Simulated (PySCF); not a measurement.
## Trend along the halogens: MCd cations

PBE0 with double-zeta basis sets in PySCF, for the lowest determinant that a PBE0 search found; no spin–orbit coupling. De refers to high-spin ground-configuration atoms (the charge goes to the atom of lower measured ionisation energy or higher electron affinity, which is not always the lowest computed limit). A positive dipole points towards Cd; it is taken about the centre of mass and depends on that origin.

```tsv
M	basis	charged atom	state (unpaired electrons)	Re (Å)	ωe (cm⁻¹)	De (eV)	μ (D)
F	cc-pVDZ-PP/cc-pVDZ	Cd+	singlet (closed shell)	1.901	632	2.21	5.52
I	def2-SVP	Cd+	singlet (closed shell)	2.569	218	1.87	6.27
At	def2-SVP	Cd+	singlet (closed shell)	2.658	186	n/a	6.98
```

The shortest bond is that of CdF⁺ (1.901 Å), the longest that of CdAt⁺ (2.658 Å).

The rows differ in basis set, which adds steps of its own.

Down a group the atoms grow and get heavier, so bonds lengthen and wavenumbers fall; this series shows no clear exception.

These are scalar-relativistic numbers at best; spin–orbit coupling would shift them, the dissociation energy most. For an ion De counts to the pair picked by the measured ionisation energies or electron affinities, which need not be the lowest pair at this level.
